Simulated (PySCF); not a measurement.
An unknown shows these calculated signals:

1H NMR (500 MHz, computed): δ 7.25 (m, 1H), 6.89 (d, 1H), 6.79 (m, 1H), 5.71 (t, 1H), 4.79 (d, 2H).

13C{1H} NMR (computed): δ 162.7 (C), 152.8 (CH), 152.6 (CH), 144.1 (CH), 132.5 (C), 125.4 (C), 108.5 (CH).

No solvent, single conformer, equivalent nuclei averaged, no relativistic terms. Structure optimised with GFN2-xTB; shielding tensors at PBE0/pcSseg-1 (GIAO); PySCF 2.14.0 with density-fitted response routines.

Shifts are taken against calculated references (same method and geometry level): 1H (σ = 31.72 ppm) and 13C (σ = 186.93 ppm) against TMS.

Task: Which of these does the molecule contain: a Si–H bond, an S-methyl group, an ester, a Si–CH3 group, a nitrile, a non-aromatic C=C double bond?

Result: 
- A Si–H bond: yes (δH 4.79 (d)).
- An S-methyl group: no.
- An ester: no.
- A Si–CH3 group: no.
- A nitrile: yes (δC 125.4).
- A non-aromatic C=C double bond: yes.

The data belong to `InChI=1S/C7H6FNSi/c8-3-6-1-2-7(6)4-10-5-9/h1-4H,10H2/b6-3-,7-4-`; they needn't prove each group on their own.

Carbon signals by region: 1 in the far downfield region (above 160 ppm), 6 in the sp2 and nitrile region (100–160 ppm). Above 160 ppm: 162.7, fully substituted alkene carbon.

Splittings by 19F in the carbon and heteronuclear signals aren't shown, as no couplings were computed. Shifts are as computed. Against solution values, carbons near 30 ppm lie about +3 ppm off and those near 130 ppm about +5 ppm. Of 1309 compounds with measured shifts, 239 miss one by over three times the rms of a fit or turn the order of signals round; such compounds aren't used in these exercises. No couplings were computed; multiplicities are counted from neighbouring protons, with m where these are inequivalent, close in shift, in a saturated or five-membered ring or joined by F or P, and br s for small geminal =CH2 splittings.

Run time: the PBE0/pcSseg-1 NMR shielding run behind this (16 atoms in its input) needed 70 s of wall time on one thread of Arm Neoverse N1, with a peak memory of 0.86 GiB. The host was shared with other jobs, which can slow a run.
